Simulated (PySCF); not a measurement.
Isomers of C6H14Si3, one GFN2-xTB conformer each. Single-point energies are computed at PBE0/pcSseg-1 (PySCF, gas phase, no added dispersion term), electronic only.

| SMILES | GFN2-xTB relative energy (kcal/mol) |
| --- | --- |
| C=C[SiH2][C@@H]([SiH3])[SiH2]C#CC | 23.1 |
| C#C[C@H]1[SiH2][C@H]([SiH2]CC)[SiH2]1 | 19.7 |
| CC1=C[Si@@H](C[SiH3])C=C[SiH2]1 | 0.0 |
| C#C[C@@H]1[SiH2]C[SiH2][C@@H](C)[SiH2]1 | 2.9 |
| C#C[C@H]1[SiH2][C@@H]([SiH2]CC)[SiH2]1 | 19.7 |

Conformers: `[CH2:1]=[CH:2][SiH2:3][C@@H:4]([SiH3:5])[SiH2:6][C:7]#[C:8][CH3:9]` with C1–C2–Si3–C4 19°, C2–Si3–C4–Si5 65°, Si3–C4–Si6–C7 61°; `[CH:1]#[C:2][C@H:3]1[SiH2:4][C@H:5]([SiH2:6][CH2:7][CH3:8])[SiH2:9]1` with Si4–C5–Si6–C7 74°, C5–Si6–C7–C8 -62°; `[CH3:1][C:2]1=[CH:3][Si@@H:4]([CH2:5][SiH3:6])[CH:7]=[CH:8][SiH2:9]1` with C3–Si4–C5–Si6 -57°; `[CH:1]#[C:2][C@@H:3]1[SiH2:4][CH2:5][SiH2:6][C@@H:7]([CH3:8])[SiH2:9]1` with C2–C3–Si4–C5 -66°, C3–Si4–C5–Si6 -55°, Si4–C5–Si6–C7 55°, C5–Si6–C7–C8 180°; `[CH:1]#[C:2][C@H:3]1[SiH2:4][C@@H:5]([SiH2:6][CH2:7][CH3:8])[SiH2:9]1` with Si4–C5–Si6–C7 166°, C5–Si6–C7–C8 55°.

Problem. What does PBE0/pcSseg-1 give for the same structures?

Solution. 
| SMILES | PBE0/pcSseg-1 E (Eh) | PBE0/pcSseg-1 (kcal/mol) | GFN2-xTB (kcal/mol) | point group |
| --- | --- | --- | --- | --- |
| CC1=C[Si@@H](C[SiH3])C=C[SiH2]1 | -1104.80205 | 0.0 | 0.0 | C1 |
| C#C[C@@H]1[SiH2]C[SiH2][C@@H](C)[SiH2]1 | -1104.78750 | 9.1 | 2.9 | C1 |
| C#C[C@H]1[SiH2][C@@H]([SiH2]CC)[SiH2]1 | -1104.76004 | 26.4 | 19.7 | C1 |
| C#C[C@H]1[SiH2][C@H]([SiH2]CC)[SiH2]1 | -1104.76002 | 26.4 | 19.7 | C1 |
| C=C[SiH2][C@@H]([SiH3])[SiH2]C#CC | -1104.75129 | 31.9 | 23.1 | C1 |

Both levels put the same isomer lowest; measured from each level's own lowest isomer, the values differ by up to 8.8 kcal/mol (C=C[SiH2][C@@H]([SiH3])[SiH2]C#CC: 23.1 against 31.9). As drawn, the highest has a C≡C bond, which the lowest lacks. Neighbours under 2.5 kcal/mol apart (C#C[C@H]1[SiH2][C@@H]([SiH2]CC)[SiH2]1 and C#C[C@H]1[SiH2][C@H]([SiH2]CC)[SiH2]1) can change places with a better method, another conformer or zero-point energy. C#C[C@H]1[SiH2][C@@H]([SiH2]CC)[SiH2]1 and C#C[C@H]1[SiH2][C@H]([SiH2]CC)[SiH2]1 are stereoisomers, 0.0 kcal/mol apart in the conformers taken.

Problem. Which frontier levels, dipoles and rotational constants go with these structures?

Solution. 
| SMILES | HOMO (eV, PBE0/pcSseg-1) | LUMO (eV) | dipole (D) | A, B, C (MHz) |
| --- | --- | --- | --- | --- |
| CC1=C[Si@@H](C[SiH3])C=C[SiH2]1 | -7.53 | -0.80 | 0.59 | 1534, 590.2, 458.6 |
| C#C[C@@H]1[SiH2]C[SiH2][C@@H](C)[SiH2]1 | -7.27 | 0.40 | 0.52 | 1204, 873.3, 667.9 |
| C#C[C@H]1[SiH2][C@@H]([SiH2]CC)[SiH2]1 | -6.95 | -0.44 | 1.59 | 1846, 521.5, 484.1 |
| C#C[C@H]1[SiH2][C@H]([SiH2]CC)[SiH2]1 | -6.95 | -0.43 | 1.36 | 2083, 519.7, 439.2 |
| C=C[SiH2][C@@H]([SiH3])[SiH2]C#CC | -7.61 | -0.35 | 1.91 | 1193, 534.6, 407.5 |

Timing: 5 timed runs behind this (PBE0/pcSseg-1 NMR shielding; inputs of 23 atoms) took 73 s to 2.3 min of wall time each (median 1.8 min), on one thread of Arm Neoverse N1 or Arm Neoverse V1. The hosts were shared with other jobs.
